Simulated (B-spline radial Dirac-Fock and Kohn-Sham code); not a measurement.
Compton profile of Db⁹¹⁺

System: Db⁹¹⁺, configuration [Ne] 3s2 3p2 (predicted ground configuration).

Calculated with a radial B-spline solver, using the impulse approximation on relativistic Hartree-Fock (Dirac-Fock) wave functions, averaged over the configuration. pz is in atomic units of momentum; subshell profiles are per electron, for a selection of subshells; open shells are spread over both j values by their weights.

```csv
pz,J total,J 2s1/2,J 3p1/2,J 3p3/2
0,0.2676,0.0213,0.0253,0.0287
0.96,0.2667,0.0212,0.0253,0.0287
1.3,0.2660,0.0212,0.0253,0.0287
1.8,0.2647,0.0211,0.0253,0.0287
2.5,0.2620,0.0210,0.0253,0.0287
3.5,0.2568,0.0208,0.0252,0.0286
4.8,0.2479,0.0204,0.0250,0.0283
6.6,0.2324,0.0196,0.0245,0.0273
9.1,0.2072,0.0182,0.0229,0.0247
13,0.1676,0.0154,0.0185,0.0179
17,0.1348,0.0124,0.0126,0.0105
24,0.09815,0.00747,0.00465,0.00307
33,0.06807,0.00327,0.00132,0.00161
46,0.03822,0.000930,0.00104,0.00135
```

J(0) = 0.2676. The 3s1/2 subshell gives the largest part, 32 %.

Mean momentum ⟨p⟩ by subshell (a.u.): 1s1/2 148, 2s1/2 53.1, 2p1/2 67.6, 2p3/2 49.1, 3s1/2 27.5, 3p1/2 32.4, 3p3/2 27.0.
